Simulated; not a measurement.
A nudged elastic band was laid between two geometries of BH3O3 + CH4 (12 atoms, charge 0, multiplicity 1).

All numbers below come from RKS PBE-D4/STO-3G.

| Property | Result |
| --- | --- |
| movable images | 5 |
| climbing image | yes |
| spring | 5.0 eV/Å² |
| optimiser | quadratic models (default) |
| start path | through a guess of the saddle point |
| force threshold | 0.03 eV/Å |
| iteration limit | 60 |
| end points | relaxed |

First end point:

```xyz
12
Properties=species:S:1:pos:R:3
B -0.063 -1.548 0.464
O 0.718 -0.697 -0.338
O -0.579 -1.088 1.679
O -0.309 -2.857 0.036
H 0.350 1.079 -0.551
C 0.088 2.160 -0.637
H 0.956 -1.229 -1.182
H -0.279 -0.108 1.761
H -0.885 -3.287 0.770
H 0.797 2.767 -0.050
H 0.136 2.475 -1.692
H -0.932 2.333 -0.259
```

Last end point:

```xyz
12
Properties=species:S:1:pos:R:3
B -0.033 -0.210 0.275
O 1.443 -0.732 -0.279
O -0.215 -0.600 1.624
O -0.625 -1.369 -0.640
H 1.670 -0.069 -1.036
C -0.360 1.282 -0.246
H 0.635 -1.459 -0.798
H -0.320 0.259 2.168
H -0.847 -2.099 0.056
H 0.304 2.036 0.218
H -0.253 1.386 -1.342
H -1.398 1.575 -0.001
```

Q: Which bonds break or form, and what moves?

A: Bonds broken: H5–C6. Bonds formed: B1–C6, O2–H5. BH3O3 + CH4 becomes CH7BO3.

Q: Give the energies along the band, and the barrier.

A: The run converged. The highest image is number 4 of 0 to 6, 2.87 eV above the first end and 1.75 eV above the last; the last end lies 1.13 eV above the first. Neighbouring images differ by up to 2.6 eV, so the band resolves the path poorly. A vibrational analysis at the climbing image gives one clearly imaginary mode, 936i cm⁻¹: a first-order saddle point. The orbitals stay closed-shell, which can raise the energy where a bond breaks towards radicals; this wasn't checked here. Limits of this set-up: minimal basis.

```csv
image,path coordinate (Å),energy (eV),H5–C6 (Å),B1–C6 (Å),O2–H5 (Å)
0,0.00,0.00,1.12,3.87,1.83
1,1.10,0.01,1.11,3.68,1.84
2,2.21,0.07,1.11,3.36,1.92
3,3.31,0.28,1.11,2.88,1.84
4,4.41,2.87,1.47,2.01,1.16
5,5.48,1.59,2.22,1.64,1.03
6,6.55,1.13,2.56,1.61,1.03
```

Q: What is the geometry of the highest image?

A: 
```xyz
12
Properties=species:S:1:pos:R:3
B -0.060 -0.638 0.321
O 1.460 -0.624 -0.222
O -0.273 -0.611 1.709
O -0.767 -1.573 -0.458
H 0.968 0.375 -0.553
C -0.220 1.226 -0.421
H 1.400 -1.232 -1.054
H 0.361 0.094 2.100
H -1.600 -1.824 0.083
H 0.156 2.032 0.235
H -0.108 1.571 -1.471
H -1.317 1.203 -0.271
```

The run took 4.5 min on 1 thread of Intel(R) Xeon(R) Platinum 8259CL CPU @ 2.50GHz (Skylake/Cascade Lake) (shared host), peak memory 0.11 GiB.
